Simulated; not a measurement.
Consider the redistribution: `[F][In]([F])[Cl]` + `[SeH][SiH]1[CH2][AlH]1` → `[F][In]([F])[SeH]` + `Cl[SiH]1[CH2][AlH]1`.

Calculated with an electronic-structure code (gas phase, PBE0-D4/def2-TZVP geometries, no zero-point term in ΔE). CCSD(T)/CBS adds triple-zeta CCSD(T) − MP2 to the extrapolated MP2 energy (def2 sets, frozen cores). Functionals use def2-TZVPP. B3LYP here is the variant with VWN-RPA as its local correlation; programs differ in this. Elements past krypton have def2 core potentials. For In, Se outer-core shells are correlated without core-valence functions, which leaves a few kJ/mol of doubt a bond. Scalar relativity is left out up to krypton. One conformer a species, not always the lowest.

```
             level  ΔE (kJ/mol)  difference from CCSD(T)/CBS
            PBE-D4        -37.7                          1.4
         r2SCAN-D4        -38.2                          0.9
          B3LYP-D4        -41.5                         -2.4
           ωB97M-V        -40.7                         -1.6
               PBE        -38.2                          0.9
              PBE0        -38.3                          0.8
     HF/def2-TZVPP        -37.3                          1.8
    MP2/def2-TZVPP        -38.3                          0.8
   CCSD/def2-TZVPP        -37.5                          1.6
CCSD(T)/def2-TZVPP        -36.2                          2.9
     HF/def2-QZVPP        -37.2                          1.9
    MP2/def2-QZVPP        -40.0                         -0.9
SCS-MP2/def2-QZVPP        -39.1                          0.0
      HF/CBS(def2)        -37.2                          1.9
     MP2/CBS(def2)        -41.3                         -2.2
    CCSD/CBS(def2)        -40.5                         -1.4
       CCSD(T)/CBS        -39.1                            0
```

Largest T1 diagnostic among the species: 0.016.

CCSD(T)/CBS has its own doubt, a few kJ/mol and more with outer-core shells, so smaller differences from it don't rank the levels.

Wall times of runs on species here (4 to 9 atoms): PBE-D4/def2-TZVPP single point (4 runs), 1.6 to 3.5 s each on 2 to 4 threads; r2SCAN-D4/def2-TZVPP single point (4 runs), 3 to 7 s each on 2 to 4 threads; MP2/def2-QZVPP single point (3 runs), 6.5 to 22 s each on 2 to 4 threads; PBE0-D4/def2-TZVP vibrational analysis (3 runs), 45 s to 2.4 min each on 2 threads. They ran on AMD EPYC 7R13 or Arm Neoverse V1 (where recorded). Some hosts were shared with other jobs. The program was a development build.
